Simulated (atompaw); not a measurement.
**Cutoff test, rhenium, PAW (atompaw)**

| Quantity | Value |
| --- | --- |
| Element | Re (Z = 75) |
| Generator | atompaw 4.2.0.5 |
| Type | PAW |
| Functional | PBE |
| Relativity | scalar-relativistic |
| Frozen core | [Xe] |
| Valence charge | 21 |
| Reference configuration | 4f14 5d5 6s2 6p0 |
| Partial waves | 6s (bound): rc 2.45 bohr; 6s channel at 2 Ry: rc 2.45 bohr; 6p (bound, empty): rc 2.85 bohr; 6p channel at 0.9 Ry: rc 2.85 bohr; 5d (bound): rc 2.85 bohr; 5d channel at 2.7 Ry: rc 2.85 bohr; 4f (bound): rc 0.85 bohr; 4f channel at -1.85 Ry: rc 0.85 bohr |
| Local potential | ultrasoft scheme with l = 4 at 0.5 Ry, radius 2.10 bohr |
| Core correction | smooth core density matched at 2.30 bohr |
| Augmentation charge | sinc compensation charge, radius 2.50 bohr; PAW radius 2.85 bohr; waves and projectors: custom polynom vanderbiltortho |

The pseudo-atom Hamiltonian at the reference potential is diagonalised in spherical Bessel functions j_l(qr) that vanish at 20 bohr, with q² up to the cutoff. All-electron valence levels (Ry): 6s -0.4368, 6p -0.0969, 5d -0.3945, 4f -3.1096.

How do the lowest levels (Ry) of each channel move with the cutoff, and are there ghosts?

```tsv
cutoff (Ry)	s #1	s #2	p #1	p #2	d #1	f #1	f #2	Σ f·Δε (mRy)
8	-6.1140	-0.4354	-0.5461	-0.0962	-0.3706	0.1111	0.2320	45203.6
25	-12.3310	-0.4368	-3.1827	-0.0969	-0.3944	0.1111	0.2319	45081.8
50	-12.3324	-0.4368	-3.1854	-0.0969	-0.3945	0.1111	0.2319	45081.5
100	-12.3324	-0.4368	-3.1854	-0.0969	-0.3945	-2.2724	0.1111	11712.0
180	-12.3324	-0.4368	-3.1854	-0.0969	-0.3945	-3.0915	0.1111	245.7
400	-12.3324	-0.4368	-3.1854	-0.0969	-0.3945	-3.1090	0.1111	0.0
```

Result: ghost states, extra bound levels that the all-electron valence spectrum of the same l lacks: s at -167.8 eV, p at -43.3 eV (a true bound ghost makes a file unfit for plane-wave use); 10 mRy is reached at over 300 Ry and 1 mRy at over 300 Ry.

The atompaw run behind this took 24 s (wall time) on one thread (processor not recorded).
